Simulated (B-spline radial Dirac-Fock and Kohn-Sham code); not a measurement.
**Atomic SCF run for Fm²⁺**

ΔSCF core binding energies without Breit or QED terms, calculated with a radial B-spline solver. Keys: rel is the Hamiltonian (dirac, or spin-free x2c and nr, where L3 and M5 stand for the whole 2p and 3d shells), method is hf or an exchange,correlation pair (spin-unpolarised, also for the hole states), nuc the nuclear model, radius_factor scales its radius, rmax is the box in bohr, h the logarithmic mesh step, order the B-spline order, points the quadrature points per cell, c_factor scales the speed of light, and damp, ndamp, maxit and tol steer the iteration. The run stops when the commutator error falls below 10·tol·max(1, Z/10), or the numerical noise floor, and the energy has settled to about 1e-8 Ha; the virial ratio is −V/T.

Input (task.json):

```json
{"items": [{"Z": 100, "q": 2, "cfg": [[1, 0, 2], [2, 0, 2], [2, 1, 6], [3, 0, 2], [3, 1, 6], [3, 2, 10], [4, 0, 2], [4, 1, 6], [4, 2, 10], [4, 3, 14], [5, 0, 2], [5, 1, 6], [5, 2, 10], [5, 3, 12], [6, 0, 2], [6, 1, 6]], "A": 257, "rrms": 5.8852, "do": "settings", "holes": ["K", "L3", "M5"],
  "settings": [{"rel": "dirac", "method": "hf", "nuc": "fermi", "radius_factor": 1.0, "rmax": 25.0, "h": 0.3, "order": 8, "points": 10, "c_factor": 1.0, "maxit": 60, "damp": 0.5, "ndamp": 3, "tol": 1e-08}]}]}
```

Command: `python xray2_run.py task.json out`

Ground-state iterations:

```
iter   energy (Ha)        error
   1   -34857.86909544  5.03e+00
   2   -34861.78078594  3.01e-01
   3   -34862.97898475  1.22e-01
   4   -34863.03215970  4.83e-02
   5   -34863.03963809  1.35e-02
   6   -34863.04047407  1.62e-03
   7   -34863.04050444  3.26e-04
   8   -34863.04050669  3.51e-04
   9   -34863.04050868  7.31e-06
  10   -34863.04050869  2.73e-06
  11   -34863.04050869  4.47e-07
```

The ground state converged in 11 iterations, with total energy -34863.04051 Ha, virial ratio 1.77761 and highest orbital energy -25.87 eV. ΔSCF binding energies: K (1s) 142930.4 eV, L3 (2p3/2) 20963.3 eV, M5 (3d5/2) 4521.7 eV.
